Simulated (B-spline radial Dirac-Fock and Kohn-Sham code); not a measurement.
## X-ray scattering factor of Rn⁶⁺

System: Rn⁶⁺ in the configuration [Xe] 4f14 5d10 6s2, inside a Watson sphere of charge -6 and radius 2.7 Å (a model of the Madelung potential; inside it an electron's potential energy is raised by 32.0 eV).

Input of the calculation (task.json; shells as n, l, electrons):

```json
{"items": [{
  "Z": 86,
  "q": 6,
  "cfg": [[1, 0, 2], [2, 0, 2], [2, 1, 6], [3, 0, 2], [3, 1, 6], [3, 2, 10], [4, 0, 2], [4, 1, 6], [4, 2, 10], [4, 3, 14], [5, 0, 2], [5, 1, 6], [5, 2, 10], [6, 0, 2]],
  "A": 222,
  "rrms": 5.6915,
  "watson": [-6, 2.7],
  "do": ["scatter"],
  "s": [0.0, 0.07, 0.08, 0.09, 0.11, 0.14, 0.16, 0.19, 0.23, 0.28, 0.33, 0.4, 0.47, 0.57, 0.68, 0.81, 0.97, 1.16, 1.39, 1.66, 1.99, 2.38, 2.85],
  "pz": [0, 0.1, 0.2, 0.3, 0.4, 0.5, 0.6, 0.8, 1.0, 1.2, 1.4, 1.6, 1.8, 2.0, 2.5, 3.0, 4.0, 5.0, 7.0, 10.0, 15.0, 20.0, 30.0, 40.0, 60.0, 100.0],
  "hv_scatter": [2000, 5000, 8047.8, 10000, 17479.3, 30000, 50000, 1000000]
}]}
```

Run with: `python xray_run.py task.json out`

Level of theory: Dirac-Fock orbitals of the configuration average with a finite nucleus; a B-spline atomic structure program. f₀ is the Fourier transform of the spherical electron density, S the Waller-Hartree incoherent function, and s = sin θ/λ. The electron scattering factor follows from the Mott-Bethe formula f_e = 0.023934 Å⁻¹·(Z − f₀)/s².

```csv
s (Å⁻¹),f₀,S,f_e (Å)
0,80.000,0.000,–
0.07,78.874,1.194,34.807
0.08,78.539,1.531,27.903
0.09,78.164,1.898,23.155
0.11,77.302,2.707,17.205
0.14,75.762,4.041,12.502
0.16,74.594,4.969,10.663
0.19,72.679,6.366,8.832
0.23,69.911,8.184,7.279
0.28,66.285,10.369,6.019
0.33,62.658,12.500,5.130
0.4,57.823,15.445,4.215
0.47,53.428,18.313,3.529
0.57,47.986,22.186,2.800
0.68,43.016,26.147,2.225
0.81,38.180,30.379,1.744
0.97,33.255,34.749,1.342
1.16,28.362,38.911,1.025
1.39,23.554,43.117,0.774
1.66,19.416,47.419,0.578
1.99,16.212,52.023,0.422
2.38,13.939,56.614,0.304
2.85,11.896,60.860,0.218
```

f₀ starts at the number of electrons, 80, and has fallen to half at s ≈ 0.76 Å⁻¹. The sum of ⟨r²⟩ over the electrons is 31.85 bohr². For an ion f_e diverges as s goes to zero, because of the net charge.
